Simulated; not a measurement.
Species: [Ni(NH3)4]2+ (charge 2, multiplicity 1).

### Question
Give a relaxed geometry from PBE-D3(BJ)/def2-SVP.

### Answer
One answer among several that fit: the end point of this relaxation (other conformers can exist).
Z-matrix (Å, degrees):
```
Ni
N 1 1.9479
H 2 1.0349 1 116.41
H 2 1.0372 3 104.22 1 -124.64
H 2 1.0372 3 104.25 4 -110.71
N 1 1.9479 5 157.85 2 -179.92
H 6 1.0349 1 116.40 5 60.63
H 6 1.0372 7 104.22 1 -124.64
H 6 1.0372 7 104.25 8 -110.71
N 1 1.9479 2 90.00 3 0.53
H 10 1.0349 1 116.40 2 179.53
H 10 1.0372 11 104.22 8 144.44
H 10 1.0372 11 104.25 12 110.71
N 1 1.9479 2 90.00 3 -179.53
H 14 1.0349 1 116.40 2 -0.52
H 14 1.0372 15 104.22 4 144.44
H 14 1.0372 15 104.25 16 110.71
```
